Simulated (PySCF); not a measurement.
C₄H₁₀Si₂, SMILES C=C[SiH2]/C=C/[SiH3]. Atoms are numbered in the order given.

```xyz
16

C      3.6195    -0.9130    -0.0917
C      2.5614    -0.3149     0.4732
Si     1.2941     0.6829    -0.4819
C     -0.4124    -0.0932    -0.3420
C     -1.4812     0.5158     0.2081
Si    -3.1798    -0.2670     0.3667
H      3.8169    -0.8412    -1.1676
H      4.3391    -1.5003     0.4905
H      2.4213    -0.4287     1.5571
H      1.1948     2.0739     0.0539
H      1.7343     0.7235    -1.9095
H     -0.5352    -1.1183    -0.7231
H     -1.3551     1.5401     0.5906
H     -4.2055     0.5443    -0.3557
H     -3.5944    -0.3423     1.8002
H     -3.1405    -1.6423    -0.2093
```

Geometry: B3LYP-D3(BJ)/def2-SVP. The structure was generated by enumeration; whether it is a known compound was not checked. One conformer was computed; it need not be the lowest.

Two levels are set side by side: PBE/pcSseg-1 (PySCF) and PBE0/pcSseg-1 (PySCF). GIAO shifts against TMS (²⁹Si), TMS (¹H), TMS (¹³C) at the same level; non-relativistic, no solvent, atoms listed together averaged. Differences are taken from unrounded values.

```tsv
quantity	PBE0	PBE	PBE minus PBE0
δ(¹³C) of C1 (ppm)	148.6	146.1	-2.5
δ(¹³C) of C2 (ppm)	143.3	142.3	-1.0
δ(²⁹Si) of Si3 (ppm)	-31.4	-32.6	-1.3
δ(¹³C) of C4 (ppm)	162.9	160.8	-2.1
δ(¹³C) of C5 (ppm)	156.9	154.8	-2.1
δ(²⁹Si) of Si6 (ppm)	-64.5	-68.3	-3.8
δ(¹H) of H7, H8 (ppm)	6.65	6.61	-0.05
δ(¹H) of H9 (ppm)	6.60	6.60	0.00
δ(¹H) of H10, H11 (ppm)	4.79	4.87	0.08
δ(¹H) of H12 (ppm)	7.39	7.37	-0.01
δ(¹H) of H13 (ppm)	7.34	7.32	-0.02
```

Rough cost on one machine, each run with all the roots and properties that it gave: PBE0 against PBE within a factor of 2.
